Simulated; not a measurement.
Energy profile

The step: CH₅Al₂O₃ ([CH3][Al][O][Al]([OH])[OH]) + H₂O → AlH₃O₃ ([OH][Al]([OH])[OH]) + CH₄AlO ([CH3][Al][OH]); bonds formed: O2–H7; dative contacts that become bonds: Al1–O8; bonds broken: H7–O8 (atoms numbered as in the saddle structure below).

Al1  (-0.596, -1.296, 0.777)
O2  (0.513, 0.182, 0.463)
Al3  (0.776, 1.837, 0.205)
O4  (-0.495, 2.935, 0.061)
O5  (2.375, 2.356, 0.116)
C6  (-1.754, -1.643, -0.773)
H7  (1.232, -0.764, 0.492)
O8  (1.126, -2.009, 0.563)
H9  (-1.420, 2.701, 0.092)
H10  (2.614, 3.269, -0.031)
H11  (-1.167, -1.593, -1.697)
H12  (-2.563, -0.908, -0.843)
H13  (-2.218, -2.632, -0.719)
H14  (1.578, -2.434, 1.293)
(Å)

Electronic energies by CCSD(T) at an estimated basis limit (MP2 extrapolated from triple and quadruple zeta, plus CCSD(T) − MP2 in triple zeta), on PBE0-D4/def2-TZVP structures; CH$_{7}$Al$_{2}$O$_{4}$, doublet; no counterpoise correction; spin–orbit coupling, which lowers free halogen atoms and radicals such as OH and SH, is left out. Computed with an electronic-structure code (basis: def2-TZVPP and def2-QZVPP); correlated methods freeze the cores; orbitals are unrestricted. Extrapolation: Hartree–Fock as exp(−7.88 √X), correlation as X^−2.97.

Task: Give the profile in kcal/mol, counted from the separated reactants. (Judge from chemistry; the value comes from the calculation.)

Result: The calculation gives:
```json
{"point": "separated: CH$_{5}$Al$_{2}$O$_{3}$ (linked as [CH3][Al][O][Al]([OH])[OH]; Al1, O2, Al3, O4, O5, C6, H9, H10, H11, H12, H13; doublet) + H$_{2}$O (H7, O8, H14; singlet)", "kcal/mol": "0.00"}
{"point": "start structure", "kcal/mol": "-21.47"}
{"point": "saddle", "kcal/mol": "-5.05"}
{"point": "end structure", "kcal/mol": "-24.58"}
{"point": "separated: CH$_{4}$AlO (linked as [CH3][Al][OH]; Al1, C6, O8, H11, H12, H13, H14; doublet) + AlH$_{3}$O$_{3}$ (linked as [OH][Al]([OH])[OH]; O2, Al3, O4, O5, H7, H9, H10; singlet)", "kcal/mol": "6.89"}
```
The saddle lies below the separated reactants: the barrier is submerged.

The T1 diagnostic stays at or below 0.015. ⟨S²⟩ of the unrestricted Hartree–Fock references: 0.75 to 0.76 (a pure state has 0.75).

For scale, one of the runs: CCSD(T)/def2-TZVPP, 337 basis functions, launched by `dft run in.yaml --threads 4 --pin off --events-out ev --progress --plain --max-ram 46080MiB --backend cuda --devices 0, --max-vram 37GiB`. The run took 43 s on 4 CPU threads of an AMD EPYC 7R13 and a share of one NVIDIA H100 (shared host), with 0.91 GiB of host memory at its peak.
